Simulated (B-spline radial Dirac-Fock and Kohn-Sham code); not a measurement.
# Magnetic form factor of the 4f shell of Pu³⁹⁺

System: plutonium as Pu³⁹⁺, [Kr] 4d10 4f9.

The run's input, task.json:

```json
{"items": [{
  "Z": 94,
  "q": 39,
  "cfg": [[1, 0, 2], [2, 0, 2], [2, 1, 6], [3, 0, 2], [3, 1, 6], [3, 2, 10], [4, 0, 2], [4, 1, 6], [4, 2, 10], [4, 3, 9]],
  "A": 244,
  "rrms": 5.8948,
  "do": ["scatter"],
  "s": [0.0, 0.07, 0.09, 0.11, 0.13, 0.16, 0.19, 0.23, 0.28, 0.34, 0.41, 0.5, 0.61, 0.74, 0.89, 1.08, 1.31, 1.59, 1.93, 2.34, 2.83, 3.44, 4.16],
  "pz": [0, 0.1, 0.15, 0.21, 0.31, 0.46, 0.67, 0.98, 1.4, 2.1, 3.1, 4.5, 6.6, 9.6, 14.0, 21.0, 30.0, 44.0, 64.0, 94.0, 140.0],
  "hv_scatter": [2000, 5000, 10000, 17479.3, 20000, 100000, 200000, 500000]
}]}
```

Run with: `python xray_run.py task.json out`

The computed values come from a radial finite-basis atomic code: Dirac-Fock orbitals of the configuration average with a finite nucleus. ⟨j_K⟩ is the integral of the 4f radial density with the spherical Bessel function j_K(4πsr), s = sin θ/λ.

Hund's rules give S = 5/2, L = 5, J = 15/2 for 4f9, so g = 1.333, and the dipole approximation is F = ⟨j0⟩ + C₂⟨j2⟩ with C₂ = (2 − g)/g = 0.500.

```tsv
s (Å⁻¹)	⟨j0⟩	⟨j2⟩	⟨j4⟩	⟨j6⟩	F (dipole)
0	1.0000	0.0000	0.0000	0.0000	1.0000
0.07	0.9961	0.0016	0.0000	0.0000	0.9968
0.09	0.9935	0.0026	0.0000	0.0000	0.9948
0.11	0.9903	0.0039	0.0000	0.0000	0.9922
0.13	0.9865	0.0054	0.0000	0.0000	0.9892
0.16	0.9796	0.0081	0.0000	0.0000	0.9836
0.19	0.9713	0.0114	0.0001	0.0000	0.9770
0.23	0.9582	0.0166	0.0001	0.0000	0.9665
0.28	0.9387	0.0242	0.0002	0.0000	0.9508
0.34	0.9109	0.0349	0.0005	0.0000	0.9284
0.41	0.8731	0.0494	0.0010	0.0000	0.8977
0.5	0.8170	0.0702	0.0022	0.0000	0.8521
0.61	0.7397	0.0977	0.0046	0.0001	0.7886
0.74	0.6406	0.1308	0.0091	0.0004	0.7060
0.89	0.5230	0.1663	0.0168	0.0011	0.6062
1.08	0.3804	0.2018	0.0304	0.0028	0.4813
1.31	0.2319	0.2256	0.0509	0.0070	0.3447
1.59	0.0990	0.2259	0.0773	0.0155	0.2120
```

Radial moments of the shell: ⟨r²⟩ = 0.1093, ⟨r⁴⟩ = 0.01937, ⟨r⁶⟩ = 0.005087 in powers of bohr.
